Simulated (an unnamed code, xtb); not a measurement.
**Relative energy of two isomers of C3H5B2FO**

We compare X, `CC#CBOBF`, a singlet, with Y, `BOB(F)C#CC`, a singlet. Both are isolated molecules in the gas phase, relaxed with PBE-D3(BJ)/def2-SVP; the shapes shown needn't be the lowest conformers.

X (Å):

```csv
atom,x (Å),y (Å),z (Å)
C,-0.8265,0.1379,-3.2087
C,-0.8544,-0.4618,-1.8866
C,-0.8758,-0.9684,-0.7625
B,-0.9657,-1.6095,0.6140
B,1.1442,-1.5566,2.2919
F,2.0420,-2.5463,2.3041
O,0.1076,-1.6292,1.4447
H,-1.3583,1.1130,-3.2060
H,-1.3325,-0.5104,-3.9546
H,0.2113,0.3206,-3.5571
H,-1.9954,-2.1255,1.0121
H,1.2790,-0.6161,3.0472
```

Y (Å):

```xyz
12

C    -1.4623   -1.2749    0.2704
C    -0.3500   -1.1433    0.7802
C     0.9644   -0.9936    1.3795
B    -4.3962    0.7222   -0.7776
B    -2.8399   -1.4377   -0.3606
F    -3.3010   -2.6462   -0.7185
O    -3.6451   -0.3729   -0.5819
H    -5.1555    1.0751    0.1082
H    -4.2924    1.3200   -1.8349
H     1.7612   -1.1061    0.6144
H     1.0874    0.0035    1.8511
H     1.1402   -1.7655    2.1576
```

Problem. Which of the two would you expect CCSD(T)/def2-SVP + ΔMP2/def2-TZVPP electronic energies to favour?

Solution. Structure X; the calculation gives E(Y) − E(X) = +2.5 kcal/mol.

Level by level:

```tsv
level	geometry	E(Y) − E(X) (kcal/mol)	departure from the last row (kcal/mol)	job, with rough time for the two
GFN2-xTB	GFN2-xTB	+3.4	+0.9	optimisation
HF/STO-3G	GFN2-xTB	+1.0	−1.4	single point, 0.95 s
r2SCAN-D4/def2-SVP	GFN2-xTB	+2.2	−0.2	single point, 4 s
PBE-D3(BJ)/def2-SVP	PBE-D3(BJ)/def2-SVP	+2.5	0.0	optimisation, 50 s
HF/def2-SVP	PBE-D3(BJ)/def2-SVP	+1.9	−0.6	part of the CCSD(T) run
MP2/def2-SVP	PBE-D3(BJ)/def2-SVP	+2.1	−0.4	part of the CCSD(T) run
CCSD(T)/def2-SVP	PBE-D3(BJ)/def2-SVP	+1.9	−0.5	single point
CCSD(T)/def2-SVP + ΔMP2/def2-TZVPP	PBE-D3(BJ)/def2-SVP	+2.5		single point, 75 s
```

As drawn, both hold the same kinds of bond in the same numbers.

None of the levels shown reverses the order. The largest departure from CCSD(T)/def2-SVP + ΔMP2/def2-TZVPP is that of HF/STO-3G, 1.4 kcal/mol. A small imaginary or near-zero mode remains, so no thermal terms are given. The last row adds to CCSD(T) the change of the MP2 difference between the two basis sets, here +0.5 kcal/mol.

The correlated steps freeze 7 core orbitals. Programs: unnamed code, xtb 6.7.1; the last row on 2 threads of Arm Neoverse V1 on a shared host.
